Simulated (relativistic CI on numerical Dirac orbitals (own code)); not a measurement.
Radial Dirac CI calculation of Ac2+.

Command:

```sh
python run_levels.py task.json out
```

Input:

```
atom Ac  Z=89  charge=2  electrons=87
nucleus A=227  rms_radius_fm=5.6697
hamiltonian dirac-coulomb  breit=on  qed=on  c_scale=1
orbitals kli  potential=per-configuration
slater_scale 1
correlation none
mixing on
grid step=0.0125 r_max=53.95
scf mixing=0.4 start=green max_iterations=30 tolerance=2e-08 node_fill=0.05
configurations
  [Rn] 7s
  [Rn] 6d
  [Rn] 7p
end
```

Output:

```
SCF 1: [Rn] 7s
 iter      energy (Ha)   residual   last orbital (Ha)
    1    -25723.206511   2.81e+00     -0.81815
    2    -25757.746975   1.00e+00     -0.65205
    3    -25761.371474   3.12e-01     -0.60995
    4    -25761.653693   9.24e-02     -0.62178
    5    -25761.661483   4.25e-02     -0.61789
    6    -25761.659939   4.35e-03     -0.61239
    7    -25761.660720   6.18e-04     -0.61280
    8    -25761.660835   2.12e-04     -0.61285
    9    -25761.660813   1.23e-05     -0.61281
   10    -25761.660812   3.90e-06     -0.61281
   11    -25761.660811   9.47e-07     -0.61281
   12    -25761.660811   6.09e-08     -0.61281
   13    -25761.660811   2.13e-09     -0.61281
SCF 2: [Rn] 6d
 iter      energy (Ha)   residual   last orbital (Ha)
    1    -25722.747602   2.82e+00     -0.95718
    2    -25757.749496   1.00e+00     -0.63455
    3    -25761.350766   3.14e-01     -0.57716
    4    -25761.635310   9.19e-02     -0.60680
    5    -25761.643929   3.71e-02     -0.59964
    6    -25761.642691   4.83e-03     -0.59221
    7    -25761.643478   7.74e-04     -0.59322
    8    -25761.643601   1.21e-04     -0.59334
    9    -25761.643585   3.21e-05     -0.59331
   10    -25761.643589   1.67e-06     -0.59332
   11    -25761.643589   9.11e-08     -0.59332
   12    -25761.643589   4.35e-08     -0.59332
   13    -25761.643589   1.23e-09     -0.59332
SCF 3: [Rn] 7p
 iter      energy (Ha)   residual   last orbital (Ha)
    1    -25723.166416   2.80e+00     -0.57260
    2    -25757.583522   1.00e+00     -0.47638
    3    -25761.224547   3.12e-01     -0.44985
    4    -25761.504216   8.92e-02     -0.45364
    5    -25761.511751   3.74e-02     -0.45164
    6    -25761.510757   2.39e-03     -0.44915
    7    -25761.511248   2.62e-04     -0.44923
    8    -25761.511299   1.01e-04     -0.44924
    9    -25761.511291   6.80e-06     -0.44922
   10    -25761.511290   2.07e-06     -0.44922
   11    -25761.511290   5.02e-07     -0.44922
   12    -25761.511290   1.33e-08     -0.44922
orbital energies (Ha): 5p1/2 -8.0870  5p3/2 -6.5387  5d3/2 -3.5937  5d5/2 -3.3709  6s -2.0286  6p1/2 -1.4683  6p3/2 -1.2206  7s -0.6128
configuration averages (Ha): Dirac-Coulomb, Breit, QED
  7s                          -25761.660811   33.277606   23.261675
  6d                          -25761.643589   33.277044   23.260900
  7p                          -25761.511290   33.277732   23.261133
levels: no., configuration, term, J, E (cm-1), weight
   1 7s                     2S   1/2              0.0  1.00
   2 6d                     2D   3/2           2072.2  1.00
   3 6d                     2D   5/2           4429.2  1.00
   4 7p                     2P*  1/2          27802.6  1.00
   5 7p                     2P*  3/2          35185.6  1.00
lowest total energy -25705.121530 Ha
end: converged
```

Against the reference input this run has: end of the grid at 53.95 bohr, iteration limit 30. The reference run ends at -25705.121530 Ha with Breit and QED terms. The change (end of the grid at 53.95 bohr, iteration limit 30) leaves the energy and the levels as they were.

With so few configurations and no correlation, terms lie too far apart (by 10 to 50 % or more near neutrality), their order can be wrong, and levels of other configurations are missing.
